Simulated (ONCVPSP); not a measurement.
Transferability test, ONCV potential for astatine (At)

ONCVPSP 4.0.1 input, shortened (lines: element, Z, core and valence counts, functional; n l f; lmax; l rc ep ncon nbas qcut; lloc lpopt rc5 dvloc0; l nproj debl; icmod fcfact rcfact), PBE, fully relativistic:

```
  At 85.00   10    5        4      upf
    1    0    2.00
    2    0    2.00
    2    1    6.00
    3    0    2.00
    3    1    6.00
    3    2   10.00
    4    0    2.00
    4    1    6.00
    4    2   10.00
    4    3   14.00
    5    0    2.00
    5    1    6.00
    5    2   10.00
    6    0    2.00
    6    1    4.50
    2
    0    1.35    0.00    3    7   11.00
    1    1.25    0.00    4    7   11.20
    2    1.65    0.00    4    9   10.70
    4    5    0.90    5.00
    0    2    2.10
    1    2    2.20
    2    2    2.10
    3    4.25    1.25
```

Open shells are filled in proportion to 2j + 1.

Energies are relative to the spin-unpolarised reference configuration 5s2 5p6 5d10 6s2 6p4.5; without spin polarisation the order of configurations can differ from experiment.

| valence configuration | charge | ΔE all-electron (eV) | error AE − PS (meV) |
| --- | --- | --- | --- |
| 5s2 5p6 5d10 6s2 6p4 | +1 | 6.325 | +0.5 |
| 5s2 5p6 5d10 6s2 6p3 | +2 | 25.260 | +1.5 |

What are ΔE and the potential's error for 5s2 5p6 5d10 6s2 6p5?

ΔE = -4.373 eV all-electron; the error (AE − PS) is -0.4 meV.

What are ΔE and the potential's error for 5s2 5p6 5d10 6s2 6p1?

ΔE = 90.579 eV all-electron; the error (AE − PS) is +3.6 meV.

The ONCVPSP run behind this took 8.2 s of wall time on one thread (processor not recorded).
